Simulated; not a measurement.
`[CH3][GeH]([CH3])[C]#N` + `[CH3][Ga]([Cl])[Cl]` → `[CH3][GeH]([CH3])[CH3]` + `N#[C][Ga]([Cl])[Cl]`  (redistribution)

Calculated with an electronic-structure code (gas phase, PBE0-D4/def2-TZVP geometries, no zero-point term in ΔE). CCSD(T)/CBS adds triple-zeta CCSD(T) − MP2 to the extrapolated MP2 energy (def2 sets, frozen cores). DFT in def2-TZVPP. For Ga, Ge outer-core shells are correlated without core-valence functions, which leaves a few kJ/mol of doubt a bond. Scalar relativity is left out up to krypton.

`[CH3][GeH]([CH3])[C]#N`:

Cartesian coordinates in Å:
```
C -1.191 0.686 1.063
Ge -0.320 -0.309 -0.361
C 1.295 0.543 -1.024
C 0.216 -2.013 0.395
N 0.548 -3.013 0.862
H -2.054 0.136 1.439
H -1.526 1.654 0.688
H -0.493 0.849 1.885
H -1.294 -0.663 -1.496
H 1.995 0.706 -0.203
H 1.048 1.506 -1.473
H 1.774 -0.084 -1.776
```

`[CH3][Ga]([Cl])[Cl]`:

Cartesian coordinates in Å:
```
C -0.216 -0.620 -0.765
Ga 0.197 0.564 0.719
Cl 0.222 2.693 0.524
Cl 0.670 -0.128 2.685
H -0.278 -1.653 -0.423
H -1.162 -0.322 -1.219
H 0.567 -0.535 -1.522
```

`[CH3][GeH]([CH3])[CH3]`:

Cartesian coordinates in Å:
```
C -0.431 -0.682 -1.668
Ge 0.269 0.398 -0.195
C 1.454 -0.686 0.921
C -1.210 1.092 0.882
H -1.090 -0.089 -2.304
H 0.382 -1.069 -2.284
H -1.000 -1.529 -1.278
H 1.071 1.587 -0.777
H 0.908 -1.533 1.341
H 1.858 -0.095 1.745
H 2.290 -1.073 0.335
H -1.876 1.707 0.275
H -1.790 0.268 1.302
H -0.835 1.702 1.706
```

`N#[C][Ga]([Cl])[Cl]`:

```xyz
5

N     2.126   -0.088   -1.295
C     1.143   -0.047   -0.696
Ga   -0.495    0.021    0.301
Cl   -0.804   -1.320    1.895
Cl   -1.970    1.435   -0.206
```

```json
{"level": "CAM-B3LYP-D4", "ΔE (kcal/mol)": "7.4"}
{"level": "MP2/def2-TZVPP", "ΔE (kcal/mol)": "6.0"}
```

Question: What does CCSD(T)/CBS give? (Best estimate.)

Answer: The calculation gave: +7.3 kcal/mol. The listed levels differ from it by 0.1, -1.3 kcal/mol.

Largest T1 diagnostic among the species: 0.013.

At CCSD(T), def2-SVP lies −3.0 kcal/mol from the extrapolated value and def2-TZVPP −1.6 kcal/mol. Leaving LDA and LC-ωPBE aside and taking each functional with its dispersion term where it has one, the values, not all of them listed here, spread over 0.9 kcal/mol, from B97M-V to PBE-D4.

CCSD(T)/CBS has its own doubt, a few kJ/mol and more with outer-core shells, so smaller differences from it don't rank the levels.

Wall-clock times of runs on species here (5 to 14 atoms): LC-wPBE/def2-TZVPP single point (2 runs), 2.1 to 2.3 s each on 4 threads; PBE0-D4/def2-TZVPP single point (4 runs), 2.6 to 3.7 s each on 2 to 4 threads; B3LYP-D4/def2-TZVPP single point (4 runs), 4.1 to 6 s each on 2 to 4 threads; CCSD(T)/def2-SVP single point (4 runs), 3.1 to 13 s each on 2 to 4 threads; PBE0-D4/def2-TZVP relaxation (4 runs), 10 to 24 s each on 2 to 4 threads; PBE0-D4/def2-TZVP vibrational analysis (4 runs), 87 s to 3.5 min each on 2 to 4 threads. They ran on Arm Neoverse V1 or Intel Xeon Platinum 8488C (where recorded). Some hosts were shared with other jobs. The program was a development build.
